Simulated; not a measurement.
System: MnO, charge 0, multiplicity 6. 
Geometry from a B3LYP-D3(BJ)/def2-TZVP optimisation:
```
Mn
O 1 1.6311
```
Charge 0, spin multiplicity 6.

Wanted: vertical electron affinity (to the quintet state of charge -1; a negative value means that the extra electron is unbound and the number depends on the basis; each state is the SCF solution reached for its spin; the UHF <S^2> is 6.94 for the quintet (pure: 6.00) and 9.52 for the sextet (pure: 8.75); for the quintet the Hartree-Fock reference is unstable and T1 is 0.102; for the sextet T1 is 0.098), in eV. Conventions: valence correlation only, UHF/UKS for unpaired electrons, spin-orbit terms neglected. Frozen are the shells of the preceding noble gas and the d and f shells that filled before the atom's block. Non-relativistic. Anions need diffuse functions: plain sets have none, and the def2-D sets add few, on some elements no p functions. 

```
level               program  vertical electron affinity (eV)
------------------  -------  -------------------------------
RI-HF/def2-TZVPPD   unnamed                            -0.10
PBE0/def2-TZVPD     unnamed                             1.09
wB97X/def2-TZVPD    unnamed                             1.59
RI-MP2/def2-QZVPPD  unnamed                             0.83
CCSD/def2-TZVPPD    unnamed                             1.09
CCSD(T)/def2-SVPD   unnamed                             1.08
```
